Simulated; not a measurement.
Dispersion coefficients C6 (hartree bohr^6) between ground-configuration atoms and ions, from the Casimir-Polder integral (3/pi) of alpha_A(iw) alpha_B(iw). All-electron calculation, scalar-relativistic Kohn-Sham, PBE, spin-polarised, spherical densities, finite nucleus; open shells are filled with parallel spins first (spin-orbit coupling, left out, can overturn this in heavy ions); Fermi nuclear charge, rms radius of each element as measured or else 0.836 A^(1/3) + 0.57 fm. Program: a radial shooting solver on a logarithmic mesh with Libxc functionals. Response by self-consistent Sternheimer equations with the Hartree and adiabatic LDA kernel, the relativistic mass of each level held fixed and spin-orbit coupling left out. For heavy and open-shell atoms this level of theory can miss by tens of per cent.

\begin{tabular}{lrrrrrrrr}
C6 & Si2+ & Pm & Dy+ & Se3+ & W+ & Pt+ & Bk & Au \\ \hline
Si2+ & 38.19 &  &  &  &  &  &  &  \\
Pm & 302.1 & 3188 &  &  &  &  &  &  \\
Dy+ & 136.7 & 1305 & 554.1 &  &  &  &  &  \\
Se3+ & 28.02 & 197.8 & 94.70 & 22.55 &  &  &  &  \\
W+ & 104.5 & 851.7 & 383.1 & 77.34 & 288.8 &  &  &  \\
Pt+ & 65.68 & 478.7 & 226.7 & 52.45 & 182.1 & 122.5 &  &  \\
Bk & 254.3 & 2495 & 1048 & 172.4 & 712.4 & 413.8 & 1988 &  \\
Au & 111.4 & 900.0 & 406.7 & 83.33 & 308.4 & 196.1 & 754.7 & 329.7 \\
\end{tabular}

Static polarisabilities (bohr^3): Si2+ ([Ne] 3s2) 11.28, Pm ([Xe] 4f5 6s2) 192.6, Dy+ ([Xe] 4f10 6s1) 67.21, Se3+ ([Ar] 3d10 4s2 4p1) 6.386, W+ ([Xe] 4f14 5d4 6s1) 33.88, Pt+ ([Xe] 4f14 5d9) 16.32, Bk ([Rn] 5f9 7s2) 133.0, Au ([Xe] 4f14 5d10 6s1) 35.67. The combination rule 2 Ca Cb / ((alpha_b/alpha_a) Ca + (alpha_a/alpha_b) Cb) gives 212.4 for Pt+-Dy+, against 226.7 from the integral.

Cost: 8 timed runs behind this took 0.32 to 2.1 s of wall time each (median 1.5 s), on one thread (processor not recorded).
